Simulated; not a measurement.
Valence configurations of the actinium ion Ac+ (all share [Rn]). Calculated with a radial shooting solver on a logarithmic mesh with Libxc functionals: Dirac Kohn-Sham, PBE, spin-unpolarised, spherical densities, finite nucleus; open shells fill j = l - 1/2 first; Fermi nuclear charge, rms radius 5.6697 fm. Energies are relative to 7s2; eigenvalues in eV.

valence          E (eV)  e(5f5/2)  e(6d3/2)  e(7p1/2)  e(7s1/2)
7s2               0.000         -         -         -    -9.253
6d1 7s1           0.865         -    -7.640         -    -8.608
7s1.5 7p0.5       1.533         -         -    -6.427    -9.503
6d1 7s0.5 7p0.5   2.325         -    -7.974    -5.940    -8.869
7s1 7p1           3.076         -         -    -6.651    -9.744
5f1 7s1           3.444    -3.845         -         -    -8.182
5f1.5 6d0.5       6.477    -2.746    -6.217         -         -
5f2               8.251    -2.664         -         -         -

NIST lists [Rn] 7s2 as the ground configuration; this level of theory agrees among the configurations tried. The energies are those of spherical spin-averaged densities, not of single terms.

Timing: 8 timed runs behind this needed 0.14 to 0.21 s of wall time each (median 0.16 s), on one thread (processor not recorded).
